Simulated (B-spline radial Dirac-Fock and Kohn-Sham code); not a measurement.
# Scattering functions of Al²⁺

System: Al²⁺ in the configuration 1s2 2s2 2p6 3s1, inside a Watson sphere of charge -2 and radius 1.6 Å (a model of the Madelung potential; inside it an electron's potential energy is raised by 18.0 eV).

Input file task.json (cfg lists n, l and occupation; rrms is the nuclear radius in fm):

```json
{"items": [{
  "Z": 13,
  "q": 2,
  "cfg": [[1, 0, 2], [2, 0, 2], [2, 1, 6], [3, 0, 1]],
  "A": 27,
  "rrms": 3.061,
  "watson": [-2, 1.6],
  "do": ["scatter"],
  "s": [0.0, 0.08, 0.1, 0.13, 0.16, 0.2, 0.24, 0.3, 0.37, 0.46, 0.57, 0.7, 0.87, 1.08, 1.33, 1.65, 2.04, 2.52, 3.11, 3.85, 4.75, 5.88, 7.26],
  "pz": [0, 0.1, 0.14, 0.21, 0.3, 0.43, 0.62, 0.89, 1.3, 1.8, 2.6, 3.8, 5.5, 7.9, 11.0, 16.0, 23.0, 34.0, 48.0, 70.0, 100.0],
  "hv_scatter": [5000, 8047.8, 10000, 20000, 30000, 50000, 200000, 1000000]
}]}
```

Run with: `python xray_run.py task.json out`

These are calculated numbers from an atomic code on a B-spline grid; the model is Dirac-Fock orbitals of the configuration average with a finite nucleus. f₀ is the Fourier transform of the spherical electron density, S the Waller-Hartree incoherent function, and s = sin θ/λ.

| s (Å⁻¹) | f₀ | S |
| --- | --- | --- |
| 0 | 11.000 | 0.000 |
| 0.08 | 10.559 | 0.666 |
| 0.1 | 10.347 | 0.932 |
| 0.13 | 9.995 | 1.320 |
| 0.16 | 9.626 | 1.676 |
| 0.2 | 9.131 | 2.122 |
| 0.24 | 8.647 | 2.568 |
| 0.3 | 7.939 | 3.266 |
| 0.37 | 7.128 | 4.100 |
| 0.46 | 6.115 | 5.122 |
| 0.57 | 4.979 | 6.214 |
| 0.7 | 3.871 | 7.238 |
| 0.87 | 2.843 | 8.175 |
| 1.08 | 2.097 | 8.877 |
| 1.33 | 1.650 | 9.361 |
| 1.65 | 1.377 | 9.758 |
| 2.04 | 1.177 | 10.112 |
| 2.52 | 0.970 | 10.433 |
| 3.11 | 0.742 | 10.687 |
| 3.85 | 0.515 | 10.856 |
| 4.75 | 0.328 | 10.943 |
| 5.88 | 0.190 | 10.981 |
| 7.26 | 0.102 | 10.995 |

f₀ starts at the number of electrons, 11, and has fallen to half at s ≈ 0.52 Å⁻¹. The sum of ⟨r²⟩ over the electrons is 10.40 bohr².
